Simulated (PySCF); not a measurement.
CH5Cl2NSi, SMILES CN[SiH](Cl)Cl.

Coordinates come from a PBE0-D3(BJ)/def2-SVP optimisation. The values are those of a single conformer.

Two levels are set side by side: PBE/def2-TZVP (PySCF) and PBE0/def2-TZVP (PySCF). Same geometry, gas phase. Differences are taken from unrounded values.

| quantity | PBE0 | PBE | PBE minus PBE0 |
|---|---|---|---|
| orbital gap (eV) | 7.83 | 5.52 | -2.31 |
| highest occupied level (eV) | -7.47 | -6.08 | 1.39 |
| lowest empty level (eV) | 0.36 | -0.56 | -0.91 |
| dipole moment (D) | 2.47 | 2.43 | -0.04 |
| mean polarisability (bohr³) | 66.9 | 69.5 | 2.6 |

PBE's occupied levels lie high since its potential decays too fast outside the molecule; exact exchange lowers them and widens the gap. PBE's more diffuse valence density responds more strongly to a field. Differences between two approximate levels are no errors against the true value.

Rough cost on one machine, each run with all the roots and properties that it gave: PBE0 against PBE within a factor of 2.
